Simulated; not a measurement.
Two members of one family (Series CuX(C2H4)), computed with an electronic-structure code in the gas phase. The two geometries come from different levels. Binding counts from free atoms in the multiplicity of their measured ground term, without zero-point energy. Names give formal oxidation states. A dash marks a value that wasn't run or was left out as unsound. The structures are stationary points that may keep the symmetry of their start.

First: Cu(C2H4)(SH) (singlet, charge 0, PBE0-D4/def2-SVP geometry).

```xyz
9

Cu    0.5353   -0.0613    0.6681
C    -0.4034    0.7782   -0.9509
C    -0.4028   -0.5878   -1.0790
H    -1.2672    1.3117   -0.5396
H     0.3624    1.3959   -1.4303
H     0.3640   -1.1062   -1.6647
H    -1.2654   -1.1896   -0.7729
S     1.6042   -0.2346    2.5142
H     0.4729   -0.3062    3.2551
```

| level | HOMO (eV) | LUMO (eV) | gap (eV) | vertical IE (eV) | vertical triplet (eV) | binding per atom (eV) |
| --- | --- | --- | --- | --- | --- | --- |
| LDA (SPW92)/def2-TZVP | -5.39 | -2.87 | 2.53 | – | – | 4.16 |
| PBE-D4/def2-SVP | -4.89 | -2.39 | 2.50 | – | – | 3.77 |
| PBE-D4/def2-TZVP | -5.21 | -2.62 | 2.58 | 8.31 | 3.31 | 3.71 |
| r2SCAN-D4/def2-TZVP | -5.39 | -2.51 | 2.88 | 8.27 | 3.26 | 3.67 |
| B3LYP-D4/6-31G | -6.02 | -1.59 | 4.43 | – | – | 3.65 |

Metal–donor distances: 2 × C 2.05 Å, 1 × S 2.14 Å.

Second: Cu(C2H4)(CN) (singlet, charge 0, r2SCAN-D4/def2-SVP geometry).

Cartesian coordinates in Å:
```
Cu 0.402 -0.658 0.131
C -1.028 0.608 -0.602
C -0.163 1.305 0.204
H -0.893 0.578 -1.690
H -1.975 0.213 -0.215
H -0.391 1.489 1.261
H 0.691 1.854 -0.214
C 1.372 -2.207 0.459
N 1.985 -3.182 0.667
```

**Question.** Estimate the same table for the second.

**Answer.** 
| level | HOMO (eV) | LUMO (eV) | gap (eV) | vertical IE (eV) | vertical triplet (eV) | binding per atom (eV) |
| --- | --- | --- | --- | --- | --- | --- |
| LDA (SPW92)/def2-TZVP | -6.86 | -3.73 | 3.13 | – | – | 4.88 |
| PBE-D4/def2-SVP | -6.33 | -3.25 | 3.08 | – | – | 4.45 |
| PBE-D4/def2-TZVP | -6.59 | -3.45 | 3.14 | 9.86 | 3.65 | 4.37 |
| r2SCAN-D4/def2-TZVP | -6.75 | -3.31 | 3.44 | 9.88 | 3.52 | 4.24 |
| B3LYP-D4/6-31G | -7.25 | -2.34 | 4.91 | – | – | 4.27 |

Metal–donor distances: 3 × C 1.86 to 2.05 Å.

Timing: 22 timed runs behind this (inputs of 9 atoms) took 0.8 to 17 s of wall time each (median 3.2 s), on 4 threads of Arm Neoverse V1 or Arm Neoverse V2. Of these: B3LYP-D4/6-31G single point (2 runs), 0.8 to 1 s each; PBE-D4/def2-SVP single point (2 runs), 0.9 to 1 s each; PBE0-D4/def2-TZVP single point (2 runs), 2 to 3.5 s each; r2SCAN-D4/def2-TZVP single point (6 runs), 2.7 to 17 s each; PBE0-D4/def2-SVP relaxation, 11 s; r2SCAN-D4/def2-SVP relaxation, 15 s. Launch command: `dft run in.yaml --threads 4 --pin off --events-out ev --progress --plain --max-ram 3916MiB`. This isn't a like-for-like benchmark. The hosts were shared, and the program was a development build.
